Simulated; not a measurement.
Wavefunction ladder for `O=C=[N][Sn]([F])([F])[F]`

```
atom    x (Å)    y (Å)    z (Å)
  O1   2.5782   1.2339   1.0473
  C2   1.6238   0.5906   0.9259
  N3   0.6475  -0.1243   0.8829
 Sn4  -0.8255  -0.3547  -0.3929
  F5  -0.2218  -0.9744  -2.0650
  F6  -1.7681   1.2490  -0.6849
  F7  -2.0342  -1.6201   0.2868
```

Charge 0, multiplicity 1. Correlated methods include outer-core shells of Sn, which these sets cover unevenly. Sn: def2 effective core potential. The geometry is a stationary point of PBE0-D4/def2-TZVP. It is one conformer, not always the lowest. Frozen core, restricted reference.

```csv
basis,HF (Eh),MP2 corr.
def2-SVP,-678.55983,-1.12190
def2-TZVPP,-679.17746,-1.61988
def2-QZVPP,-679.20401,-1.94869
```

**Question.** Estimate the CCSD correlation energy and the (T) correction in each basis where they were run (hartree).

**Answer.** 
```
     basis  CCSD corr.       (T)
  def2-SVP    -1.12225  -0.03081
def2-TZVPP    -1.59956  -0.06049
```

Wall times of runs on this molecule (7 atoms): PBE0-D4/def2-SVP single point, 1.1 s; PBE0-D4/def2-QZVPP single point, 7.5 s; MP2/def2-QZVPP single point, 17 s; PBE0-D4/def2-TZVP vibrational analysis, 2.2 min. They ran on 4 threads of Arm Neoverse V2. The hosts were shared, and the program was a development build.
